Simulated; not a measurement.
Input (wB97X-V/def2-TZVPD):

Input:
```yaml
crystal:
  periodic: [false, false, false]
  atoms:
    - {symbol: Sn, position_ang: [0.09740211, -0.03165400, -0.02386111]}
    - {symbol: O, position_ang: [1.78791550, -0.58104164, -0.43799501]}
    - {symbol: F, position_ang: [-0.94730905, -0.26704864, 1.55563318]}
    - {symbol: F, position_ang: [-1.18307202, 0.95938567, -1.03374258]}
basis:
  gaussian:
    orbitals: def2-TZVPD
hamiltonian:
  xc: {name: wB97X-V}
total_charge: 1
magnetization: {spin_polarized: true, initial_magnetization: 1}
```

Output:

```
Functional definition: wB97X-V
integrals: 0.12 GiB planned
1042 factors; their error is unknown
integrals: 0.15 GiB planned
279 factors; integrals over basis functions are off by at most 1.9e-5 eV
mean field: 1.41 GiB planned
mean field evaluation 1: about -13288.5268 eV, gradient 6.6e1 eV
mean field evaluation 2: about -13273.4223 eV, gradient 9.9e1 eV
mean field evaluation 4: about -13301.2906 eV, gradient 4.7e0 eV
mean field evaluation 8: about -13301.4232 eV, gradient 1.5e-1 eV
mean field evaluation 16: about -13301.4235 eV, gradient 5.5e-4 eV
mean field -13301.42349663 eV, -488.8182974724 hartree, gradient 8.4e-6 eV, S^2 0.755248; 1 other end points of the search recorded, 0 dependent functions left out
reference -13301.42349398 eV, -488.8182973752 hartree; 24, 23 occupied and 152, 153 virtual orbitals, 1042 factors
Total energy: -13301.42349398 eV, -488.8182973752 hartree
```

This state (charge 1, doublet) is run at the relaxed geometry of the species with charge 0 and multiplicity 1.
